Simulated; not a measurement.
## Molecular dynamics of CHBNO

Input:

```yaml
crystal:
  periodic: [false, false, false]
  atoms:
    - { symbol: "N", position_ang: [-1.028554, 0.818617, 0.494908] }
    - { symbol: B, position_ang: [-0.059419, 0.093033, 0.03289] }
    - { symbol: C, position_ang: [0.896742, -1.019032, -0.094431] }
    - { symbol: O, position_ang: [1.888327, -1.473269, -0.677011] }
    - { symbol: H, position_ang: [-1.646528, 1.667881, 0.389188] }
magnetization:
  spin_polarized: true
  initial_magnetization: 1
basis:
  gaussian: { orbitals: STO-3G }
hamiltonian:
  xc: pbe
  dispersion: d4
md:
  timestep: 0.25
  n_steps: 150
  ensemble: nvt_nose_hoover
  temperature: 500.0
  initial_velocities: maxwell_boltzmann
  seed: 501181
  nose_hoover: { tau: 50.0, chain_length: 3 }
```

Launched with:

```bash
$ dft run input.yaml --threads 1 --pin off --max-ram 2048MiB --backend cpu --events-out ev --progress --plain --runs-dir out
```

It goes on from the last frame of an earlier run, with new velocities.

Output, in part (one step line in 2, the closing report, with atoms numbered from 0):

```
md step     0: t =     0.00 fs  T =   500.0 K  F+E_penalty+E_count = -5189.34441944 eV  E_kin = 0.193890 eV  conserved = -5189.15052945 eV  (53 SCF iters)
md step     2: t =     0.50 fs  T =   499.4 K  F+E_penalty+E_count = -5189.34415860 eV  E_kin = 0.193659 eV  conserved = -5189.15049924 eV  (27 SCF iters)
md step     4: t =     1.00 fs  T =   493.5 K  F+E_penalty+E_count = -5189.34184520 eV  E_kin = 0.191385 eV  conserved = -5189.15045992 eV  (26 SCF iters)
md step     6: t =     1.50 fs  T =   488.6 K  F+E_penalty+E_count = -5189.33989321 eV  E_kin = 0.189464 eV  conserved = -5189.15042987 eV  (27 SCF iters)
md step     8: t =     2.00 fs  T =   489.3 K  F+E_penalty+E_count = -5189.34017805 eV  E_kin = 0.189758 eV  conserved = -5189.15042198 eV  (27 SCF iters)
md step    10: t =     2.50 fs  T =   497.1 K  F+E_penalty+E_count = -5189.34320171 eV  E_kin = 0.192764 eV  conserved = -5189.15044156 eV  (27 SCF iters)
md step    12: t =     3.00 fs  T =   508.8 K  F+E_penalty+E_count = -5189.34776708 eV  E_kin = 0.197289 eV  conserved = -5189.15048415 eV  (26 SCF iters)
md step    14: t =     3.50 fs  T =   517.6 K  F+E_penalty+E_count = -5189.35125164 eV  E_kin = 0.200723 eV  conserved = -5189.15053649 eV  (27 SCF iters)
md step    16: t =     4.00 fs  T =   515.6 K  F+E_penalty+E_count = -5189.35049514 eV  E_kin = 0.199927 eV  conserved = -5189.15057661 eV  (27 SCF iters)
md step    18: t =     4.50 fs  T =   496.7 K  F+E_penalty+E_count = -5189.34317160 eV  E_kin = 0.192599 eV  conserved = -5189.15058113 eV  (26 SCF iters)
md step    20: t =     5.00 fs  T =   460.7 K  F+E_penalty+E_count = -5189.32919864 eV  E_kin = 0.178669 eV  conserved = -5189.15053797 eV  (26 SCF iters)
md step    22: t =     5.50 fs  T =   415.1 K  F+E_penalty+E_count = -5189.31139939 eV  E_kin = 0.160950 eV  conserved = -5189.15045968 eV  (25 SCF iters)
md step    24: t =     6.00 fs  T =   372.1 K  F+E_penalty+E_count = -5189.29465805 eV  E_kin = 0.144291 eV  conserved = -5189.15038429 eV  (26 SCF iters)
md step    26: t =     6.50 fs  T =   343.7 K  F+E_penalty+E_count = -5189.28359720 eV  E_kin = 0.133274 eV  conserved = -5189.15035433 eV  (25 SCF iters)
md step    28: t =     7.00 fs  T =   334.5 K  F+E_penalty+E_count = -5189.28005344 eV  E_kin = 0.129720 eV  conserved = -5189.15038575 eV  (25 SCF iters)
md step    30: t =     7.50 fs  T =   339.8 K  F+E_penalty+E_count = -5189.28214051 eV  E_kin = 0.131767 eV  conserved = -5189.15045545 eV  (25 SCF iters)
md step    32: t =     8.00 fs  T =   348.7 K  F+E_penalty+E_count = -5189.28560614 eV  E_kin = 0.135207 eV  conserved = -5189.15052029 eV  (26 SCF iters)
md step    34: t =     8.50 fs  T =   350.8 K  F+E_penalty+E_count = -5189.28640300 eV  E_kin = 0.136024 eV  conserved = -5189.15054804 eV  (26 SCF iters)
md step    36: t =     9.00 fs  T =   341.3 K  F+E_penalty+E_count = -5189.28267445 eV  E_kin = 0.132366 eV  conserved = -5189.15053353 eV  (25 SCF iters)
md step    38: t =     9.50 fs  T =   322.2 K  F+E_penalty+E_count = -5189.27516314 eV  E_kin = 0.124956 eV  conserved = -5189.15049291 eV  (25 SCF iters)
md step    40: t =    10.00 fs  T =   299.6 K  F+E_penalty+E_count = -5189.26628125 eV  E_kin = 0.116184 eV  conserved = -5189.15044936 eV  (25 SCF iters)
md step    42: t =    10.50 fs  T =   280.3 K  F+E_penalty+E_count = -5189.25867792 eV  E_kin = 0.108679 eV  conserved = -5189.15042215 eV  (25 SCF iters)
md step    44: t =    11.00 fs  T =   268.5 K  F+E_penalty+E_count = -5189.25402614 eV  E_kin = 0.104105 eV  conserved = -5189.15042096 eV  (25 SCF iters)
md step    46: t =    11.50 fs  T =   264.4 K  F+E_penalty+E_count = -5189.25238599 eV  E_kin = 0.102524 eV  conserved = -5189.15044541 eV  (25 SCF iters)
md step    48: t =    12.00 fs  T =   264.1 K  F+E_penalty+E_count = -5189.25221622 eV  E_kin = 0.102407 eV  conserved = -5189.15048611 eV  (25 SCF iters)
md step    50: t =    12.50 fs  T =   261.1 K  F+E_penalty+E_count = -5189.25097676 eV  E_kin = 0.101230 eV  conserved = -5189.15052650 eV  (25 SCF iters)
md step    52: t =    13.00 fs  T =   248.9 K  F+E_penalty+E_count = -5189.24618573 eV  E_kin = 0.096529 eV  conserved = -5189.15054686 eV  (26 SCF iters)
md step    54: t =    13.50 fs  T =   224.7 K  F+E_penalty+E_count = -5189.23665223 eV  E_kin = 0.087121 eV  conserved = -5189.15053190 eV  (26 SCF iters)
md step    56: t =    14.00 fs  T =   190.9 K  F+E_penalty+E_count = -5189.22339062 eV  E_kin = 0.074018 eV  conserved = -5189.15048083 eV  (26 SCF iters)
md step    58: t =    14.50 fs  T =   155.7 K  F+E_penalty+E_count = -5189.20960541 eV  E_kin = 0.060397 eV  conserved = -5189.15041392 eV  (26 SCF iters)
md step    60: t =    15.00 fs  T =   129.8 K  F+E_penalty+E_count = -5189.19941761 eV  E_kin = 0.050345 eV  conserved = -5189.15036548 eV  (26 SCF iters)
md step    62: t =    15.50 fs  T =   120.7 K  F+E_penalty+E_count = -5189.19578559 eV  E_kin = 0.046799 eV  conserved = -5189.15036327 eV  (25 SCF iters)
md step    64: t =    16.00 fs  T =   128.7 K  F+E_penalty+E_count = -5189.19884835 eV  E_kin = 0.049908 eV  conserved = -5189.15040852 eV  (25 SCF iters)
md step    66: t =    16.50 fs  T =   146.9 K  F+E_penalty+E_count = -5189.20584847 eV  E_kin = 0.056952 eV  conserved = -5189.15047464 eV  (26 SCF iters)
md step    68: t =    17.00 fs  T =   164.7 K  F+E_penalty+E_count = -5189.21270062 eV  E_kin = 0.063885 eV  conserved = -5189.15052682 eV  (26 SCF iters)
md step    70: t =    17.50 fs  T =   173.9 K  F+E_penalty+E_count = -5189.21611115 eV  E_kin = 0.067435 eV  conserved = -5189.15054284 eV  (26 SCF iters)
md step    72: t =    18.00 fs  T =   171.4 K  F+E_penalty+E_count = -5189.21497027 eV  E_kin = 0.066482 eV  conserved = -5189.15052177 eV  (29 SCF iters)
md step    74: t =    18.50 fs  T =   160.4 K  F+E_penalty+E_count = -5189.21046648 eV  E_kin = 0.062191 eV  conserved = -5189.15047892 eV  (26 SCF iters)
md step    76: t =    19.00 fs  T =   147.3 K  F+E_penalty+E_count = -5189.20519503 eV  E_kin = 0.057129 eV  conserved = -5189.15043485 eV  (26 SCF iters)
md step    78: t =    19.50 fs  T =   139.3 K  F+E_penalty+E_count = -5189.20187947 eV  E_kin = 0.054003 eV  conserved = -5189.15040738 eV  (25 SCF iters)
md step    80: t =    20.00 fs  T =   140.6 K  F+E_penalty+E_count = -5189.20223540 eV  E_kin = 0.054525 eV  conserved = -5189.15040711 eV  (26 SCF iters)
md step    82: t =    20.50 fs  T =   151.5 K  F+E_penalty+E_count = -5189.20628912 eV  E_kin = 0.058734 eV  conserved = -5189.15043512 eV  (26 SCF iters)
md step    84: t =    21.00 fs  T =   167.4 K  F+E_penalty+E_count = -5189.21231000 eV  E_kin = 0.064918 eV  conserved = -5189.15048199 eV  (25 SCF iters)
md step    86: t =    21.50 fs  T =   181.1 K  F+E_penalty+E_count = -5189.21742806 eV  E_kin = 0.070229 eV  conserved = -5189.15052815 eV  (25 SCF iters)
md step    88: t =    22.00 fs  T =   185.5 K  F+E_penalty+E_count = -5189.21888017 eV  E_kin = 0.071924 eV  conserved = -5189.15054858 eV  (25 SCF iters)
md step    90: t =    22.50 fs  T =   177.6 K  F+E_penalty+E_count = -5189.21554482 eV  E_kin = 0.068883 eV  conserved = -5189.15052456 eV  (25 SCF iters)
md step    92: t =    23.00 fs  T =   161.7 K  F+E_penalty+E_count = -5189.20903010 eV  E_kin = 0.062695 eV  conserved = -5189.15045919 eV  (23 SCF iters)
md step    94: t =    23.50 fs  T =   148.0 K  F+E_penalty+E_count = -5189.20340885 eV  E_kin = 0.057396 eV  conserved = -5189.15038431 eV  (24 SCF iters)
md step    96: t =    24.00 fs  T =   148.3 K  F+E_penalty+E_count = -5189.20325123 eV  E_kin = 0.057521 eV  conserved = -5189.15034571 eV  (28 SCF iters)
md step    98: t =    24.50 fs  T =   168.7 K  F+E_penalty+E_count = -5189.21088982 eV  E_kin = 0.065406 eV  conserved = -5189.15037044 eV  (24 SCF iters)
md step   100: t =    25.00 fs  T =   205.3 K  F+E_penalty+E_count = -5189.22481926 eV  E_kin = 0.079594 eV  conserved = -5189.15044449 eV  (25 SCF iters)
md step   102: t =    25.50 fs  T =   246.6 K  F+E_penalty+E_count = -5189.24050621 eV  E_kin = 0.095617 eV  conserved = -5189.15052381 eV  (24 SCF iters)
md step   104: t =    26.00 fs  T =   279.9 K  F+E_penalty+E_count = -5189.25299103 eV  E_kin = 0.108557 eV  conserved = -5189.15056716 eV  (25 SCF iters)
md step   106: t =    26.50 fs  T =   297.9 K  F+E_penalty+E_count = -5189.25939166 eV  E_kin = 0.115525 eV  conserved = -5189.15056066 eV  (25 SCF iters)
md step   108: t =    27.00 fs  T =   300.8 K  F+E_penalty+E_count = -5189.25986867 eV  E_kin = 0.116638 eV  conserved = -5189.15051663 eV  (25 SCF iters)
md step   110: t =    27.50 fs  T =   295.0 K  F+E_penalty+E_count = -5189.25695784 eV  E_kin = 0.114384 eV  conserved = -5189.15046019 eV  (26 SCF iters)
md step   112: t =    28.00 fs  T =   289.2 K  F+E_penalty+E_count = -5189.25406231 eV  E_kin = 0.112134 eV  conserved = -5189.15041503 eV  (25 SCF iters)
md step   114: t =    28.50 fs  T =   290.5 K  F+E_penalty+E_count = -5189.25396169 eV  E_kin = 0.112659 eV  conserved = -5189.15039609 eV  (26 SCF iters)
md step   116: t =    29.00 fs  T =   302.1 K  F+E_penalty+E_count = -5189.25783449 eV  E_kin = 0.117154 eV  conserved = -5189.15040770 eV  (26 SCF iters)
md step   118: t =    29.50 fs  T =   322.1 K  F+E_penalty+E_count = -5189.26495519 eV  E_kin = 0.124920 eV  conserved = -5189.15044406 eV  (26 SCF iters)
md step   120: t =    30.00 fs  T =   344.8 K  F+E_penalty+E_count = -5189.27306041 eV  E_kin = 0.133722 eV  conserved = -5189.15049024 eV  (26 SCF iters)
md step   122: t =    30.50 fs  T =   362.9 K  F+E_penalty+E_count = -5189.27930288 eV  E_kin = 0.140731 eV  conserved = -5189.15052515 eV  (26 SCF iters)
md step   124: t =    31.00 fs  T =   371.0 K  F+E_penalty+E_count = -5189.28158411 eV  E_kin = 0.143854 eV  conserved = -5189.15052803 eV  (26 SCF iters)
md step   126: t =    31.50 fs  T =   368.7 K  F+E_penalty+E_count = -5189.27981068 eV  E_kin = 0.142981 eV  conserved = -5189.15049034 eV  (25 SCF iters)
md step   128: t =    32.00 fs  T =   362.2 K  F+E_penalty+E_count = -5189.27636843 eV  E_kin = 0.140466 eV  conserved = -5189.15042608 eV  (25 SCF iters)
md step   130: t =    32.50 fs  T =   361.6 K  F+E_penalty+E_count = -5189.27521028 eV  E_kin = 0.140230 eV  conserved = -5189.15037080 eV  (25 SCF iters)
md step   132: t =    33.00 fs  T =   375.5 K  F+E_penalty+E_count = -5189.27969569 eV  E_kin = 0.145619 eV  conserved = -5189.15036125 eV  (25 SCF iters)
md step   134: t =    33.50 fs  T =   405.5 K  F+E_penalty+E_count = -5189.29039334 eV  E_kin = 0.157230 eV  conserved = -5189.15040841 eV  (25 SCF iters)
md step   136: t =    34.00 fs  T =   444.2 K  F+E_penalty+E_count = -5189.30442247 eV  E_kin = 0.172240 eV  conserved = -5189.15048765 eV  (26 SCF iters)
md step   138: t =    34.50 fs  T =   479.2 K  F+E_penalty+E_count = -5189.31690064 eV  E_kin = 0.185814 eV  conserved = -5189.15055630 eV  (24 SCF iters)
md step   140: t =    35.00 fs  T =   499.3 K  F+E_penalty+E_count = -5189.32349109 eV  E_kin = 0.193623 eV  conserved = -5189.15058256 eV  (25 SCF iters)
md step   142: t =    35.50 fs  T =   499.9 K  F+E_penalty+E_count = -5189.32239998 eV  E_kin = 0.193833 eV  conserved = -5189.15055975 eV  (26 SCF iters)
md step   144: t =    36.00 fs  T =   483.8 K  F+E_penalty+E_count = -5189.31486449 eV  E_kin = 0.187620 eV  conserved = -5189.15050351 eV  (26 SCF iters)
md step   146: t =    36.50 fs  T =   459.8 K  F+E_penalty+E_count = -5189.30425810 eV  E_kin = 0.178298 eV  conserved = -5189.15043922 eV  (26 SCF iters)
md step   148: t =    37.00 fs  T =   437.8 K  F+E_penalty+E_count = -5189.29453064 eV  E_kin = 0.169789 eV  conserved = -5189.15039093 eV  (26 SCF iters)
md step   150: t =    37.50 fs  T =   425.7 K  F+E_penalty+E_count = -5189.28868374 eV  E_kin = 0.165094 eV  conserved = -5189.15037478 eV  (40 SCF iters)
Total energy: -5189.28869869 eV, -190.7028422507 hartree
Atom 0 at    -0.980091     0.863721     0.445075 Å, force    -1.445868     1.480020     0.437130 eV/Å
Atom 1 at    -0.135139     0.032471     0.065788 Å, force     1.346752    -0.907548    -0.474194 eV/Å
Atom 2 at     0.891935    -1.095348    -0.061188 Å, force    -1.856332     0.916580     0.992944 eV/Å
Atom 3 at     1.899986    -1.416260    -0.692866 Å, force     1.126748    -0.364300    -0.798308 eV/Å
Atom 4 at    -1.635695     1.695113     0.584385 Å, force     0.828700    -1.124751    -0.157572 eV/Å
Dipole moment:    -0.223503     0.258510     0.023188 e Å
```

All steps were run. The conserved energy stayed within 0.037 meV per atom of its start (net change 0.031 meV per atom), so the integration is sound. The mean temperature of the second half is 40 % below the set value. A run of 0.037 ps of so small a system gives no equilibrium averages. Limits of this set-up: minimal basis.

The same pairs are bonded in the first frame and the last. Pairs count as bonded within 1.25 times the sum of covalent radii (0.12 Å more for H–H).

Last frame:

```xyz
5
Properties=species:S:1:pos:R:3
N -0.980 0.864 0.445
B -0.135 0.033 0.066
C 0.892 -1.095 -0.061
O 1.900 -1.416 -0.693
H -1.636 1.695 0.584
```

Time of the run: 2.3 min on 1 thread of Arm Neoverse V1 (shared host), peak memory 0.087 GiB.
